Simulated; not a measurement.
No4+, configuration [Rn] 5f12. Method: Dirac Kohn-Sham, BLYP, spin-unpolarised, spherical densities, point nucleus; open shells fill j = l - 1/2 first; computed with a radial shooting solver on a logarithmic mesh with Libxc functionals.

Unscreened Slater integrals over Kohn-Sham orbitals (cm^-1). Large and small components are both included. Empty in this configuration: 6d3/2.

integral,value
"F0(5f7/2,5f7/2)",200990
"F2(5f7/2,5f7/2)",100290
"F4(5f7/2,5f7/2)",65754
"F6(5f7/2,5f7/2)",48396
"F0(5f7/2,5f5/2)",203660
"F2(5f7/2,5f5/2)",101650
"F4(5f7/2,5f5/2)",66682
"G2(5f7/2,5f5/2)",101460
"G4(5f7/2,5f5/2)",66577
"G6(5f7/2,5f5/2)",49022
"F0(5f7/2,6p3/2)",148950
"F2(5f7/2,6p3/2)",62158
"G2(5f7/2,6p3/2)",35871
"G4(5f7/2,6p3/2)",27233
"F0(5f7/2,6p1/2)",168610
"G4(5f7/2,6p1/2)",40244
"F0(5f7/2,6d3/2)",118620
"F2(5f7/2,6d3/2)",39235
"G3(5f7/2,6d3/2)",15776
"G5(5f7/2,6d3/2)",12106
"F0(5f5/2,5f5/2)",206450
"F2(5f5/2,5f5/2)",103160
"F4(5f5/2,5f5/2)",67731
"F0(5f5/2,6p3/2)",149880
"F2(5f5/2,6p3/2)",61334
"G2(5f5/2,6p3/2)",33974
"G4(5f5/2,6p3/2)",26014
"F0(5f5/2,6p1/2)",170000
"G2(5f5/2,6p1/2)",53019
"F0(5f5/2,6d3/2)",119080
"F2(5f5/2,6d3/2)",38326
"G1(5f5/2,6d3/2)",18433
"G3(5f5/2,6d3/2)",14753
"F0(6p3/2,6p3/2)",128800
"F2(6p3/2,6p3/2)",70791
"F0(6p3/2,6p1/2)",138580
"G2(6p3/2,6p1/2)",68832
"F0(6p3/2,6d3/2)",108940
"F2(6p3/2,6d3/2)",55521
"G1(6p3/2,6d3/2)",65612
"G3(6p3/2,6d3/2)",41195
"F0(6p1/2,6p1/2)",152360
"F0(6p1/2,6d3/2)",113850
"G1(6p1/2,6d3/2)",49609
"F0(6d3/2,6d3/2)",97032
"F2(6d3/2,6d3/2)",52559

Cost: the run behind this took 0.28 s of wall time on one thread (processor not recorded).
